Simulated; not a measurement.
Method: B3LYP/cc-pVTZ // PBE0-D3(BJ)/def2-TZVP.

Input:
```yaml
crystal:
  periodic: [false, false, false]
  atoms:
    - { symbol: C, position_ang: [0.544267, 0.285795, -0.245439] }
    - { symbol: O, position_ang: [-0.674742, 0.278985, 0.275177] }
    - { symbol: H, position_ang: [1.396279, -0.249455, 0.17725] }
    - { symbol: H, position_ang: [-1.265804, -0.315323, -0.206989] }
basis:
  gaussian: { orbitals: cc-pVTZ }
hamiltonian:
  xc: b3lyp
magnetization:
  spin_polarized: true
  initial_magnetization: 2
```

Output:

```
Functional definition: B3LYP
451 factors; their error is unknown
mean field evaluation 1: about -3111.0896 eV, gradient 2.7e1 eV
mean field evaluation 2: about -3109.3607 eV, gradient 3.6e1 eV
mean field evaluation 4: about -3113.7308 eV, gradient 1.2e0 eV
mean field evaluation 8: about -3113.7354 eV, gradient 3.1e-2 eV
mean field -3113.73545354 eV, -114.4276673519 hartree, gradient 2.5e-5 eV, S^2 2.004462; 0 other end points of the search recorded, 0 dependent functions left out
reference -3113.73562262 eV, -114.4276735655 hartree; 9, 7 occupied and 79, 81 virtual orbitals, 451 factors
Total energy: -3113.73562262 eV, -114.4276735655 hartree
```
